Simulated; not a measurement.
`C[SiH](Cl)[SiH2][AlH2]` + H₂ → `[AlH2][SiH2][SiH2]Cl` + CH₄  (hydrogenolysis of the Si–C bond)

Program: an electronic-structure code. Geometries: PBE0-D4/def2-TZVP. ΔE: electronic, gas phase. CCSD(T)/CBS is the MP2 limit (def2-TZVPP, def2-QZVPP) plus CCSD(T) − MP2 in def2-TZVPP, frozen cores. This one scheme is used for every species. DFT in def2-TZVPP. Each species was taken in one conformer, which may not be the lowest. Close contacts that the SMILES don't draw, and that count in the energies: Al···Cl 2.52 Å in `C[SiH](Cl)[SiH2][AlH2]`; Cl···Al 2.53 Å in `[AlH2][SiH2][SiH2]Cl`.

**Question.** Is it downhill or uphill in electronic energy at CCSD(T)/CBS, and by how much? (Estimate.)

**Answer.** The program gave: Downhill: ΔE = -0.17 eV.

**Question.** What do these levels give: ωB97M-V, r2SCAN, MP2/def2-TZVPP, CCSD/def2-TZVPP, HF/def2-QZVPP, HF/CBS(def2)? (An estimate is asked.)

**Answer.** The program gave: ωB97M-V -0.17, r2SCAN -0.17, MP2/def2-TZVPP -0.13, CCSD/def2-TZVPP -0.25, HF/def2-QZVPP -0.45, HF/CBS(def2) -0.45 eV.

Largest T1 diagnostic among the species: 0.012.

The D4 term adds +0.12 eV with B3LYP and +0.07 eV with PBE0; it sums over pairs of atoms, weighted by their polarisabilities, and B3LYP, whose exchange is more repulsive, gets the larger term. In def2-TZVPP, CCSD(T) changes the Hartree–Fock value by +0.25 eV (the triples alone add +0.05 eV) and MP2 changes it by +0.32 eV.

B3LYP here is the variant with VWN-RPA as its local correlation; programs differ in this.

Wall-clock times of runs on species here (2 to 13 atoms): B97M-V/def2-TZVPP single point (3 runs), 0.15 to 15 s each on 2 threads; CCSD(T)/def2-TZVPP single point (4 runs), 0.1 s to 6.7 min each on 2 to 4 threads. They ran on Arm Neoverse V2 or Intel Xeon Platinum 8488C (where recorded). Some hosts were shared, and the program was a development build.
